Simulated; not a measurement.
# Relative stability

Two relaxed structures of CH$_{3}$F$_{2}$Si (charge -1), singlet (PBE0-D4/def2-TZVPD; forces vanish, vibrations not checked).

A:

F1  (1.373, -0.963, 1.343)
C2  (-0.105, 0.556, -0.345)
F3  (-0.970, -1.745, 0.792)
Si4  (0.430, -1.278, -0.014)
H5  (-0.895, 0.591, -1.105)
H6  (-0.478, 1.030, 0.573)
H7  (0.745, 1.139, -0.720)
(Å)

B:

```xyz
7
angstrom
F 1.3234 -1.1822 1.1454
C 0.3554 -1.1377 0.1047
F -0.7295 -1.8678 0.6631
Si -0.1408 0.6273 -0.2925
H -1.1577 0.5538 -1.3928
H -0.7213 1.7086 0.6418
H 1.0704 1.2980 -0.8697
```

Computed with an electronic-structure code (basis: def2-TZVPPD); correlated methods freeze the cores. B3LYP uses VWN-RPA correlation.

Q: Which structure is lower at CCSD(T), and by how much? (To be estimated.)

A: By the calculation: A, by 127.99 kcal/mol (electronic energy, against the other). By their contacts, A is CH₃F₂Si ([CH3][Si]([F])[F]), total charge -1 and B is CH₃F₂Si ([F][C]([F])[SiH3]), total charge -1.

All methods give the same order:

```csv
method,E(B) − E(A) (kcal/mol)
PBE-D4,119.61
r2SCAN-D4,123.94
PBE0-D4,124.46
B3LYP-D4,124.74
wB97M-V,127.41
HF,130.70
MP2,132.98
CCSD,129.52
CCSD(T),127.99
```

T1 diagnostic: at most 0.018.

Labels in which every atom is bracketed show which atoms are joined, not bond orders.

For scale, one of the runs: CCSD(T)/def2-TZVPPD, 216 basis functions, launched by `dft run in.yaml --threads 2 --pin off --events-out ev --progress --plain --max-ram 4352MiB`. Hardware: 2 CPU threads of an Arm Neoverse V2, shared host. Wall time 100 s; peak host memory 3.3 GiB.
